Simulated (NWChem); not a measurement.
# C5H4O; SMILES C#CC1=CCO1

```xyz
10

C     -0.0621     2.6724     0.0000
C      0.0137     1.4618     0.0000
C      0.1092     0.0494     0.0000
C      1.0669    -0.9029     0.0000
C     -0.0611    -1.8905     0.0000
O     -0.9935    -0.7782     0.0000
H     -0.1299     3.7452     0.0000
H      2.1520    -0.9351     0.0000
H     -0.1921    -2.5072    -0.9040
H     -0.1921    -2.5072     0.9040
```
Atoms are numbered in this order, from 1.

Structure relaxed at the PBE0/def2-SVP level.

Problem. Give the principal values of the shielding tensors (ppm) of C1, C2, C3, C4, C5 from PBE/pcSseg-1, GIAO (NWChem), with their diamagnetic and paramagnetic parts as GIAO splits them.

Solution. 
```
atom    σ11   σ22    σ33  isotropic  diamagnetic  paramagnetic
----  -----  ----  -----  ---------  -----------  ------------
C1     29.0  47.3  210.1       95.4        258.4        -163.0
C2      7.4   8.6  288.3      101.4        241.5        -140.1
C3    -40.1  42.7   86.3       29.6        256.5        -226.9
C4    -24.3  68.3  143.5       62.5        248.5        -186.0
C5     79.5  81.8  140.9      100.7        247.2        -146.5
```
